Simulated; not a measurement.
Reactions of `OC[NH][AlH2]`.

Calculated with an electronic-structure code (gas phase, PBE0-D4/def2-TZVP geometries, no zero-point term in ΔE). CCSD(T)/CBS adds triple-zeta CCSD(T) − MP2 to the extrapolated MP2 energy (def2 sets, frozen cores). This one scheme is used for every species, atoms too. No spin–orbit coupling; open shells (•) take unrestricted orbitals. Spin–orbit coupling would lower the free atoms: a little for Al, C, O. Each species was taken in one conformer, which may not be the lowest.

Order these by ΔE at CCSD(T)/CBS, lowest first. (Best estimate.)
A. `OC[NH][AlH2]` + `NBO` → `OBNCO` + `[NH2][AlH2]`
B. `OC[NH][AlH2]` + H–F → `FC[NH][AlH2]` + H₂O
C. `OC[NH][AlH2]` → `C[NH][AlH][OH]`
D. `OC[NH][AlH2]` + `BO` → `OBCO` + `[NH2][AlH2]`
E. `OC[NH][AlH2]` → `C[O][AlH][NH2]`
F. `OC[NH][AlH2]` + H₂S → `[AlH2][NH]CS` + H₂O
G. `OC[NH][AlH2]` → Al• + C• + 6 H• + N• + O•

C (-192.2 kJ/mol), E (-175.0 kJ/mol), D (-49.8 kJ/mol), F (-18.2 kJ/mol), B (-8.0 kJ/mol), A (+1.9 kJ/mol), G (+3400.1 kJ/mol).

Largest T1 diagnostic: 0.018, for Al•.

Wall times of runs on species here: PBE0-D4/def2-TZVP vibrational analysis (11 runs), 0.8 s to 2.2 min each. They ran on 2 threads of various AMD EPYC and Arm Neoverse processors (where recorded). Some shared hosts; development build.
